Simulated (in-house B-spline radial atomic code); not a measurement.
Whole-atom quantities along the 99-electron series, configuration [Rn] 5f13. Computed with a B-spline radial code for spherical atoms: non-relativistic Hartree-Fock, average of the configuration, point nuclei.

For ions that NIST doesn't list, the configuration is carried over from the isoelectronic series.

This level leaves out relativity, spin-orbit splitting included, which matters for heavy ions.

```
  ion    Z  E/Z² (Eh)  Σ<r²> (bohr²)  n(0)/Z³ (bohr⁻³)  Lamb diamagnetic shielding (ppm)  repulsion over attraction
 Md2+  101    -3.1399         53.882           0.72393                           13356.5                    0.15708
 No3+  102    -3.1515         49.361           0.72417                           13528.4                    0.15646
 Lr4+  103          ?              ?                 ?                                 ?                          ?
 Rf5+  104    -3.1741         42.462           0.72466                           13870.9                    0.15513
 Db6+  105    -3.1853         39.728           0.72489                           14041.7                    0.15442
 Sg7+  106          ?              ?                 ?                                 ?                          ?
 Bh8+  107          ?              ?                 ?                                 ?                          ?
 Hs9+  108    -3.2179          33.31           0.72559                           14552.8                     0.1522
Mt10+  109    -3.2286         31.598           0.72582                           14722.8                    0.15143
Ds11+  110    -3.2391         30.044           0.72604                           14892.6                    0.15066
Rg12+  111    -3.2495         28.626           0.72626                           15062.3                    0.14988
```

(1) Fill in the row of Lr4+.

(2) Fill in the row of Sg7+.

(3) Fill in the row of Bh8+.

(4) With what power of Z does the column «Σ<r²> (bohr²)» change over this range?

## Answers

(1) E/Z² (Eh): -3.1629; Σ<r²> (bohr²): 45.627; n(0)/Z³ (bohr⁻³): 0.72442; Lamb diamagnetic shielding (ppm): 13699.8; repulsion over attraction: 0.15581.

(2) E/Z² (Eh): -3.1963; Σ<r²> (bohr²): 37.332; n(0)/Z³ (bohr⁻³): 0.72513; Lamb diamagnetic shielding (ppm): 14212.3; repulsion over attraction: 0.15369.

(3) E/Z² (Eh): -3.2072; Σ<r²> (bohr²): 35.209; n(0)/Z³ (bohr⁻³): 0.72536; Lamb diamagnetic shielding (ppm): 14382.6; repulsion over attraction: 0.15295.

(4) A fit of the logarithm of its size against log Z from Z = 101 to 111 has slope -6.61. Unscreened non-relativistic hydrogenic orbitals would give -2.

Time and hardware: 11 timed runs behind this took 0.09 to 0.18 s of wall time each (median 0.11 s), on one thread (processor not recorded).
